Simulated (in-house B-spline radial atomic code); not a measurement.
# Response and correlation of the radon ion Rn⁴⁺

Closed shell [Xe] 4f14 5d10 6s2 (6p1/2)2. Computed with a B-spline radial code for spherical atoms: Dirac-Hartree-Fock, relativistic RPA (time-dependent Dirac-Hartree-Fock) for the response and second-order many-body perturbation theory for correlation, no-pair Dirac-Coulomb Hamiltonian, finite nucleus.

The shells are closed in jj coupling only; the real ground state mixes other jj configurations.

Command:
```bash
python run_mb.py task.json out
```
Settings (nuclear radius in fm, box in bohr, cutoff in hartree; a minus after a letter marks j = l - 1/2):
```
basis_form          2
Z                   86
core_configuration  [Xe] 4f14 5d10 6s2 6p-2
rms_radius          5.6915
mass_number         222
speed_of_light      137.036
box_radius          12.418
lmax                7
intervals           62
virtual_cutoff      184900.0
```

Run time, properties included: 39 s on 1 thread of Arm Neoverse N1 (shared host).

```
multipole (bohr³, bohr⁵, bohr⁷)  uncoupled  coupled RPA
                         dipole     7.9645            ?
                     quadrupole     32.359       53.511
                       octupole     129.05       163.83
```

Task: What is the coupled dipole polarisability?

Result: 7.1996 atomic units, -10 % against the uncoupled value.

Task: Which subshells carry the dipole polarisability?

Result: 6p1/2 49.5 %, 6s1/2 39.0 %, 5d5/2 8.2 %.

Task: What does the dipole shielding factor come to?

Result: The dipole shielding factor is 0.953, against the exact N/Z = 82/86 = 0.953 of the non-relativistic theorem.

Dipole polarisability at imaginary frequency:

```csv
u (Eh),α(iu) (bohr³)
0,7.2
0.559,5.398
1.68,2.356
3.35,1.093
5.59,0.5472
11.2,0.1926
22.4,0.06645
55.9,0.01498
```

Task: What dispersion coefficients follow for two such ions (the dispersion part alone)?

Result: C6 = (3/π)∫α(iu)²du = 43.65 hartree·bohr⁶ and C8 = 990.1 hartree·bohr⁸.

Lowest J = 1 odd-parity excitations:

```tsv
energy (eV)	oscillator strength	leading channel	weight
19.085	0.339	6s1/2 → p3/2	0.842
22.375	2.21	6p1/2 → d3/2	0.788
22.995	0.95	6p1/2 → s1/2	0.919
34.895	0.107	6p1/2 → d3/2	0.98
35.162	0.0766	6p1/2 → s1/2	0.987
40.717	0.00241	6s1/2 → p1/2	0.782
41.53	0.0279	6p1/2 → d3/2	0.778
41.801	0.0483	6p1/2 → s1/2	0.947
```

Second-order correlation energy by the highest angular momentum of the excited pair (hartree): s -0.03546, p -0.3124, d -0.8574, f -1.881, g -1.542, h -0.5582, i -0.2572, k -0.1295.

Task: What is the second-order correlation energy at the partial-wave limit?

Result: The listed waves sum to -5.5734 hartree; extrapolating the increments as (l + 1/2)⁻⁴ gives -5.8381 hartree, -1.94 eV per electron.
